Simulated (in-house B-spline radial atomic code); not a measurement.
Checks on a self-consistent run for Lr IX (Lr8+), [Kr] 4d10 4f14 5s2 (5p1/2)1 (5p3/2)4 5d10 5f10 6s2 6p6. Method: Dirac-Hartree-Fock, average of the jj configuration, Fermi nucleus of rms radius 5.94651 fm. Calculated with a radial B-spline atomic code at the basis-set limit.

```
orbital       q       ε (Eh)     <1/r>         <r²>  small-component weight
  1s1/2       2  -5671.81234    152.53  0.000187016                 0.16673
  2s1/2       2  -1120.24528   39.6952   0.00269799                0.040277
  2p1/2       2  -1084.25908   39.7619   0.00180537                0.040565
  2p3/2       4   -833.05480   25.9994   0.00295571                0.032467
  3s1/2       2   -300.15816   14.2076    0.0175693                 0.01405
  3p1/2       2   -283.55368   14.1304    0.0155926                0.014036
  3p3/2       4   -223.51457   10.4858    0.0215577                0.011668
  3d3/2       4   -198.06051    10.367    0.0159847                0.011522
  3d5/2       6   -186.88484   9.72846    0.0175366                0.010973
  4s1/2       2    -87.06696    6.0762     0.079654               0.0053001
  4p1/2       2    -79.21500    5.9634    0.0785091               0.0051933
  4p3/2       4    -62.54724   4.75867     0.102619               0.0043509
  4d3/2       4    -50.32815   4.58092    0.0992043               0.0041153
  4d5/2       6    -47.41837   4.35417     0.106616               0.0039087
  4f5/2       6    -31.34789   4.11215    0.0948736               0.0035395
  4f7/2       8    -30.54140   4.02715    0.0982603               0.0034535
  5s1/2       2    -24.84459   2.75654     0.321745               0.0018539
  5p1/2       1    -21.64768   2.64078     0.344047               0.0017452
  5p3/2       4    -17.08841    2.1964     0.440484               0.0014359
  5d3/2       4    -11.94327   1.98075     0.519635               0.0012074
  5d5/2       6    -11.36217   1.90117     0.554469               0.0011464
  5f5/2  4.2857     -5.57091   1.52775     0.827712              0.00077955
  5f7/2  5.7143     -5.47483   1.50082     0.854214              0.00075911
  6s1/2       2     -7.48335   1.23915      1.35976              0.00054158
  6p1/2       2     -6.19591   1.16512      1.54488              0.00049862
  6p3/2       4     -5.19451  0.969768      2.01993              0.00037379
```

Electron-electron repulsion V_ee = 12754.9662 hartree.

Question: What total energy follows from the eigenvalues?

Answer: The eigenvalues count the repulsion twice, so E = Σqε - V_ee = -24919.813 - 12754.966 = -37674.779 hartree; the run printed -37674.779.

Question: Does the Dirac virial theorem hold?

Answer: For a point nucleus E = -2c²Σq·w, with w the small-component weight. Here Σq·w = 1.0011 and c = 137.0360, so the ratio E/(-2c²Σq·w) is 1.002009; the finite nucleus accounts for the departure from 1.

Question: What diamagnetic shielding (Lamb formula) and susceptibility (Langevin formula) do the radii give?

Answer: σ = (α²/3)Σq<1/r> = 970.962/(3·137.036²) = 17235 ppm, and χ = -0.79199×10⁻⁶·Σq<r²> = -26.88×10⁻⁶ cm³/mol with Σq<r²> = 33.934 bohr². Both are non-relativistic formulas without the paramagnetism of open shells; for so heavy an element the full relativistic shielding is larger by tens of per cent and can be twice as large.

Time and hardware: the calculation behind this took 1.3 s (wall time) on one thread (processor not recorded).
